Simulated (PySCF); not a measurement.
One ligand Y is varied and pulled off as a radical: Ta(F)4–Y. Isolated molecules, 0 K electronic values unless said otherwise. One relaxed conformer stands for each flexible species; it need not be the lowest. Multiplicities are imposed; where one is given, others were not computed. Strings in code marks are SMILES.

Level of theory: PBE-D3(BJ)/def2-TZVP // PBE-D3(BJ)/def2-SVP (PySCF). 

```csv
species,charge on the central atom (Mulliken) (e),HOMO–LUMO gap (eV),HOMO (eV),coordination number
Y = OH,1.53,6.03,-9.32,5
Y = CH3 ([Ta(F)4(CH3)]),1.38,4.90,-8.29,5
Y = OCH3 ([Ta(F)4(OCH3)]),1.51,5.80,-8.49,5
```
